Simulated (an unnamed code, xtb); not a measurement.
C2H2Ga: which of two structures lies lower

Structure I is a doublet given by its coordinates and structure II is `C=[C][Ga]`, a doublet. Both are isolated molecules in the gas phase, relaxed with B3LYP-D3(BJ)/6-311G**.

I (Å):

```xyz
5

C    -0.2189   -0.5953   -0.9732
C     0.3638    0.4803   -1.2685
Ga    1.5920   -0.4592    0.4083
H     0.4285    1.3794   -1.8613
H    -1.0218   -1.2996   -1.1252
```

Close contacts (Å): C1–C2 1.26, C1–Ga3 2.28, C2–Ga3 2.28, C1–H5 1.08, C2–H4 1.08.

II (Å):

```
atom    x (Å)    y (Å)   z (Å)
   C  -1.7022  -0.4210  0.6471
   C  -0.4539  -0.8205  0.6381
  Ga   1.4674  -1.4373  0.6226
   H  -2.0247   0.4804  1.1754
   H  -2.4949  -0.9655  0.1268
```

Quicker runs give these differences E(II) − E(I): GFN2-xTB −0.067 eV; HF/STO-3G −0.769 eV (at GFN2-xTB geometries); r2SCAN-D4/def2-SVP −0.218 eV (at GFN2-xTB geometries).

Q: Estimate E(II) − E(I) at the level CCSD(T)/def2-SVP.

A: Calculated at CCSD(T)/def2-SVP: E(II) − E(I) = −0.178 eV, so structure II lies lower.

Level by level:

```
                level               geometry  E(II) − E(I) (eV)  departure from the last row (eV)  job, with rough time for the two
             GFN2-xTB               GFN2-xTB              −0.067                            +0.111                      optimisation
            HF/STO-3G               GFN2-xTB              −0.769                            −0.591                single point, 10 s
   r2SCAN-D4/def2-SVP               GFN2-xTB              −0.218                            −0.040               single point, 6.3 s
B3LYP-D3(BJ)/6-311G**  B3LYP-D3(BJ)/6-311G**              −0.159                            +0.019                optimisation, 55 s
          HF/def2-SVP  B3LYP-D3(BJ)/6-311G**              −0.743                            −0.565           part of the CCSD(T) run
         MP2/def2-SVP  B3LYP-D3(BJ)/6-311G**              +0.229                            +0.407           part of the CCSD(T) run
     CCSD(T)/def2-SVP  B3LYP-D3(BJ)/6-311G**              −0.178                                                  single point, 18 s
```

MP2/def2-SVP puts the two in the other order. The largest departure from CCSD(T)/def2-SVP is that of HF/STO-3G, 0.591 eV. MP2 in a larger basis moves the difference by +0.075 eV, a step that isn't added because spin contamination makes open-shell MP2 unreliable in this search.

With harmonic frequencies from B3LYP-D3(BJ)/6-311G** (ideal gas, rigid rotor, one conformer each, 298.15 K, 1 atm): the zero-point term adds +0.012 eV; ΔH is −0.156 and ΔG −0.176 eV.

Open shells are spin-unrestricted, with notable spin contamination under HF/STO-3G, HF/def2-SVP, MP2/def2-SVP, CCSD(T)/def2-SVP. The correlated steps freeze 11 core orbitals; the filled d shell of Ga is correlated, in a basis made for valence electrons. Codes used: unnamed code, xtb 6.7.1; the last row on 2 threads of AMD EPYC 7R43 64-Core Processor (Zen 3) on a shared host.
